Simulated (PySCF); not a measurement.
Calculation: r2SCAN-D4/def2-TZVP (PySCF). Gas-phase values, no solvent. One relaxed conformer stands for a flexible species; it need not be the lowest. Excitations are Tamm–Dancoff values on a coarser integration grid. The basis has no diffuse functions, so Rydberg states are missing or too high.

Reference species (SMILES): `[H]/N=C\B=N` (neutral, multiplicity 1).

```yaml
LUMO: -2.57 eV
brightest of the four lowest singlets (TDA): 5.65 eV
T1 excitation (TDA): 3.47 eV
S1 excitation (TDA): 4.52 eV
```

Changed species: `N#CBN`.

Question: What does the change do to the LUMO, brightest of the four lowest singlets (TDA), T1 excitation (TDA) and S1 excitation (TDA)?

Answer: the LUMO rises by 0.36 eV, to -2.21 eV; the brightest of the four lowest singlets (TDA) rises by 1.29 eV, to 6.94 eV; the T1 excitation (TDA) increases by 1.45 eV, to 4.92 eV; the S1 excitation (TDA) rises by 1.70 eV, to 6.22 eV.
